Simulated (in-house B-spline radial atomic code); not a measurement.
**CAM-B3LYP excitations of Ra8+**

Method: CAM-B3LYP. Computed with an all-electron radial atomic-structure program (B-spline basis): linear response of the closed shell [Xe] 4f14 5d10 6s2 with the functional's adiabatic kernel; scalar-relativistic (spin-free one-electron X2C), finite nucleus, no spin-orbit coupling, no double excitations, S, P, D and F terms only; shells from n = 4 respond. Only terms of natural parity with L up to 3 were computed.

Spin-orbit coupling is strong here, so these LS terms don't match observed levels.

Command:
```bash
python run_td.py task.json out
```
Settings (radii: box in bohr, nucleus in fm):
```
Z                        88
electrons                80
configuration            [Xe] 4f14 5d10 6s2
hamiltonian              x2c
method                   camb3lyp
box_radius               11.59
rms_radius               5.7211
intervals                68
```

Time taken, with all properties: 7.8 s on 1 thread of Arm Neoverse N1, with other jobs on the host.

The lowest states, in the order of their Tamm-Dancoff energies; the method's threshold (minus the highest occupied level) is 123.89 eV. Labels give the largest channel, * marks a mixed state, and oscillator strengths are full-response dipole values. Semilocal kernels can invert the small singlet-triplet splittings of Rydberg terms. Energies in eV:

| state | full response | Tamm-Dancoff | oscillator strength |
| --- | --- | --- | --- |
| 6s → 6p 3P | 21.238 | 21.326 | - |
| 6s → 6p 1P | 25.596 | 26.160 | 1.76 |
| 6s → 5f 3F | 38.45 | 38.50 | - |
| 6s → 5f 1F | 40.04 | 40.06 | - |
| 6s → 6d 3D | 48.93 | 48.94 | - |
| 6s → 6d 1D | 50.42 | 50.46 | - |
| 6s → 7s 3S | ? | ? | - |
| 6s → 7s 1S | 58.43 | 58.48 | - |
| 5d → 6p 3P | 64.34 | 64.37 | - |
| 5d → 6p 3F | ? | ? | - |

Q: Where does 5d → 6p 3F lie?

A: At 64.69 eV in full response, 64.72 eV in Tamm-Dancoff.

Q: Where does 6s → 7s 3S lie?

A: At 57.27 eV in full response, 57.27 eV in Tamm-Dancoff.

Q: How large is the singlet-triplet splitting of 6s → 6p (P terms) in Tamm-Dancoff?

A: 4.83 eV, from the unrounded values.

Q: What polarisabilities and dispersion coefficient does the method give?

A: Dipole 3.238 bohr³, quadrupole 4.248 bohr⁵, C6 12.64 hartree·bohr⁶ for two such species.
